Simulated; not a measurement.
Reaction (formal exchange of groups at a Te–Al bond): `[CH3][Al]([CH3])[TeH]` + `C=C(N)CF` → `C=C(N)[TeH]` + `[CH3][Al]([CH3])[CH2]F`

Isolated molecules relaxed with PBE0-D4/def2-TZVP; ΔE leaves out vibrations. CCSD(T)/CBS adds triple-zeta CCSD(T) − MP2 to the extrapolated MP2 energy (def2 sets, frozen cores). Functionals use def2-TZVPP. B3LYP here is the variant with VWN-RPA as its local correlation; programs differ in this. Elements past krypton have def2 core potentials. For Te outer-core shells are correlated without core-valence functions, which leaves a few kJ/mol of doubt a bond. One conformer a species, not always the lowest.

```
             level  ΔE (kJ/mol)  difference from CCSD(T)/CBS
            PBE-D4        165.3                         -7.0
         r2SCAN-D4        175.0                          2.7
           PBE0-D4        176.9                          4.6
          B3LYP-D4        165.4                         -6.9
           ωB97X-V        172.3                          0.0
           ωB97M-V        170.5                         -1.8
            B2PLYP        170.3                         -2.0
               PBE        165.9                         -6.4
            r2SCAN        175.0                          2.7
              PBE0        177.2                          4.9
             B3LYP        166.6                         -5.7
     HF/def2-TZVPP        194.0                         21.7
    MP2/def2-TZVPP        174.9                          2.6
SCS-MP2/def2-TZVPP        171.9                         -0.4
   CCSD/def2-TZVPP        176.1                          3.8
CCSD(T)/def2-TZVPP        173.3                          1.0
     HF/def2-QZVPP        191.9                         19.6
    MP2/def2-QZVPP        173.6                          1.3
SCS-MP2/def2-QZVPP        170.9                         -1.4
      HF/CBS(def2)        191.6                         19.3
     MP2/CBS(def2)        173.9                          1.6
    CCSD/CBS(def2)        175.1                          2.8
       CCSD(T)/CBS        172.3                            0
```

Largest T1 diagnostic among the species: 0.012.

In def2-TZVPP, CCSD(T) changes the Hartree–Fock value by −20.7 kJ/mol (the triples alone add −2.8 kJ/mol) and MP2 changes it by −19.0 kJ/mol. From PBE to PBE0 (25 % exact exchange), in def2-TZVPP and without D4, ΔE moves by +11.4 kJ/mol.

CCSD(T)/CBS has its own doubt, a few kJ/mol and more with outer-core shells, so smaller differences from it don't rank the levels.

Wall times of runs on species here (9 to 13 atoms): PBE-D4/def2-TZVPP single point (4 runs), 1.6 to 3 s each; B3LYP-D4/def2-TZVPP single point (4 runs), 2.6 to 4.6 s each; wB97X-V/def2-TZVPP single point (4 runs), 4.6 to 8.5 s each; wB97M-V/def2-TZVPP single point (4 runs), 6.5 to 12 s each; PBE0-D4/def2-TZVP relaxation (4 runs), 15 to 22 s each; PBE0-D4/def2-TZVP vibrational analysis (2 runs), 2.5 to 2.6 min each. They ran on 4 threads of Arm Neoverse V1 or Arm Neoverse V2. The hosts were shared with other jobs. The program was a development build.
